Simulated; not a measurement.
Reactions of C2H10AlNSi (`[CH3][AlH][NH][SiH2]C`).

Calculated with an electronic-structure code (gas phase, PBE0-D4/def2-TZVP geometries, no zero-point term in ΔE). CCSD(T)/CBS is the MP2 limit (def2-TZVPP, def2-QZVPP) plus CCSD(T) − MP2 in def2-TZVPP, frozen cores. This one scheme is used for every species, atoms too. DFT in def2-TZVPP. Open shells (•) are unrestricted, without spin–orbit coupling. Spin–orbit coupling would lower the free atoms: a little for Al, C, Si. Bonds to Ge, Se are less sure, by a few kJ/mol each and by 10 to 20 or more in all where they break to atoms, as the def2 sets lack core-valence functions. Scalar relativity is left out up to krypton. One conformer a species, not always the lowest. Close contacts that the SMILES don't draw, and that count in the energies: H···Al 1.94 Å in `B[Se][AlH][CH3]`; S···Al 2.50 Å in `[CH3][AlH][CH2]S`.

```tsv
reaction	r2SCAN-D4 (kJ/mol)	MP2/CBS(def2) (kJ/mol)	ωB97M-V (kJ/mol)	HF/CBS(def2) (kJ/mol)
`[CH3][AlH][NH][SiH2]C` → `C[SiH](N)[CH2][AlH2]`	98	98	95	107
`[CH3][AlH][NH][SiH2]C` + `O[SiH](F)C[SiH3]` → `C[SiH2][SiH](O)F` + `[CH3][AlH][NH]C[SiH3]`	177	194	184	192
`[CH3][AlH][NH][SiH2]C` + `B[SeH]` → `B[Se][AlH][CH3]` + `C[SiH2]N`	-20	-25	-14	10
`[CH3][AlH][NH][SiH2]C` → `[CH3][AlH][NH]C[SiH3]`	155	163	154	161
`[CH3][AlH][NH][SiH2]C` → Al• + 2 C• + 10 H• + N• + Si•	5252	5281	5271	3956
`[CH3][AlH][NH][SiH2]C` + `[NH2][Ge][SH]` → `C[S][Ge][NH2]` + `C[SiH2][NH][AlH2]`	62	58	62	58
`[CH3][AlH][NH][SiH2]C` + H₂ → `C[SiH2][NH][AlH2]` + CH₄	-21	-19	-24	-48
`[CH3][AlH][NH][SiH2]C` + `F[SiH2]N[SiH2]Cl` → `CN([SiH2]F)[SiH2]Cl` + `C[SiH2][NH][AlH2]`	89	87	85	82
`[CH3][AlH][NH][SiH2]C` + `S[CH2][GeH3]` → `[CH3][AlH][CH2]S` + `C[SiH2][NH][GeH3]`	60	68	63	73
`[CH3][AlH][NH][SiH2]C` + `NBO` → `[CH3][AlH][O]BN` + `C[SiH2]N`	-35	-34	-34	-48
```

Question: Give the CCSD(T)/CBS values in the same order. (Best estimate.)

Answer: the program gave: 97, 182, -19, 156, 5259, 59, -23, 84, 67, -34 kJ/mol.

Largest T1 diagnostic: 0.018, for Al•.

Wall-clock times of runs on species here (2 to 15 atoms): PBE0-D4/def2-TZVPP single point (20 runs), 0.05 to 7 s each on 2 to 4 threads, plus one NVIDIA H100 GPU for one of the runs; PBE0-D4/def2-TZVP vibrational analysis (14 runs), 0.15 s to 5 min each on 2 to 4 threads. They ran on various AMD EPYC, Arm Neoverse and Intel Xeon processors (where recorded). Some hosts and some GPUs were shared with other jobs. The program was a development build.
